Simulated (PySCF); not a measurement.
Br$_{2}$Sn, charge -1, doublet, geometry from GFN2-xTB (such geometries of metal compounds can be far from the true shape) (a state made from the parent by changing its charge; the spin is typed, not shown lowest) (core potentials on Sn) (a gas-phase anion, which may not be bound at this level).

Here is a job for PySCF.
```python
from pyscf import gto, scf, dft

mol = gto.Mole()
mol.atom = '''
    Sn   -0.022441   -0.002041    0.974744
    Br    1.102044    1.796524   -0.667484
    Br   -1.069985   -1.793608   -0.725007
'''
mol.basis = 'def2-sv(p)'
mol.ecp = {'Sn': 'def2-sv(p)'}
mol.charge = -1
mol.spin = 1
mol.verbose = 4
mol.build()

mf = dft.ROKS(mol)
mf.xc = 'pbe'
mf.kernel()
```

### Question
What does this run give for the number of basis functions?

### Answer

```
Item                       Value
-------------------------  -----
number of basis functions     90
```

### Question
Roughly what does it cost on one core?

### Answer
about 12 core-seconds (a rough figure).
